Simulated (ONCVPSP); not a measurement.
## PBEsol ONCV dataset for Pb, scalar-relativistic all-electron reference.

Input for ONCVPSP 4.0.1:

```
# ATOM AND REFERENCE CONFIGURATION
# atsym  z   nc   nv     iexc    psfile
  Pb 82.00   11    4  -116133      upf
#
#   n    l    f
    1    0    2.00
    2    0    2.00
    2    1    6.00
    3    0    2.00
    3    1    6.00
    3    2   10.00
    4    0    2.00
    4    1    6.00
    4    2   10.00
    5    0    2.00
    5    1    6.00
    4    3   14.00
    5    2   10.00
    6    0    2.00
    6    1    2.00
#
# PSEUDOPOTENTIAL AND OPTIMIZATION
# lmax
    3
#
#   l,   rc,      ep,       ncon, nbas, qcut
    0    1.50    0.00    3    7    3.90
    1    2.35    0.00    4    9    4.00
    2    2.00    0.00    5    9    8.00
    3    0.75    0.00    4    8   26.30
#
# LOCAL POTENTIAL
# lloc, lpopt,  rc(5),   dvloc0
    4    5    0.50    6.00
#
# VANDERBILT-KLEINMAN-BYLANDER PROJECTORs
# l, nproj, debl
    0    2    1.20
    1    2    3.80
    2    1    2.30
    3    3    0.40
#
# MODEL CORE CHARGE
# icmod, fcfact, rcfact
    1    0.30    0.00
#
# LOG DERIVATIVE ANALYSIS
# epsh1, epsh2, depsh
   -6.00    5.00    0.04
#
# OUTPUT GRID
# rlmax, drl
    6.00    0.01
#
# TEST CONFIGURATIONS
# ncnf
    4
# nvcnf
#   n    l    f
    4
    4    3   14.00
    5    2   10.00
    6    0    2.00
    6    1    1.00
#
    4
    4    3   14.00
    5    2   10.00
    6    0    2.00
    6    1    0.00
#
    4
    4    3   14.00
    5    2   10.00
    6    0    1.00
    6    1    0.00
#
    4
    4    3   14.00
    5    2   10.00
    6    0    1.00
    6    1    3.00
#
```

Command:

```bash
oncvpsp.x < Pb.dat > Pb.out
```

Resulting log (shortened: citation, most of the input echo, consistency checks and plot data are left out):

```
ONCVPSP  (Optimized Norm-Conservinng Vanderbilt PSeudopotential)
scalar-relativistic version 4.0.1

#   n    l    f        energy (Ha)
    1    0    2.00    -3.2379205E+03
    2    0    2.00    -5.7914536E+02
    2    1    6.00    -4.9673924E+02
    3    0    2.00    -1.3901794E+02
    3    1    6.00    -1.1539643E+02
    3    2   10.00    -9.1318287E+01
    4    0    2.00    -3.1460537E+01
    4    1    6.00    -2.3720614E+01
    4    2   10.00    -1.4769915E+01
    5    0    2.00    -5.2988758E+00
    5    1    6.00    -3.1535426E+00
    4    3   14.00    -4.8853617E+00
    5    2   10.00    -7.7766547E-01
    6    0    2.00    -4.4450995E-01
    6    1    2.00    -1.2923283E-01

Reference configufation results
  iterations    23
  all-electron total energy (Ha)   -2.08763193D+04

Begin loop to  construct optimized pseudo wave functions
and semi-local pseudopoentials for all angular momenta

   Wellstate for l =  0  n =  7
     eigenvalue =   0.7555
     asymptotic potential =   1.2555
     half-point radius =  3.7587

Calculating optimized projector #   1

 for l=   0

    Fraction of norm inside rc  0.128632
    Optimizing pswf for qcut=   3.89 a_B^-1,  ecut=   7.56 Ha
    Residual kinetic energy error=  1.02D-02 Ha
 ERROR pspot:  first pseudo wave function has node,          program will stop
 ERROR pspot: try changing psp parameters for this l
```

The run stopped because the optimised pseudo-wave of the first projector has a node, so the radial equation cannot be inverted for a potential.

The run took about 0.55 s on one core of a shared server CPU.
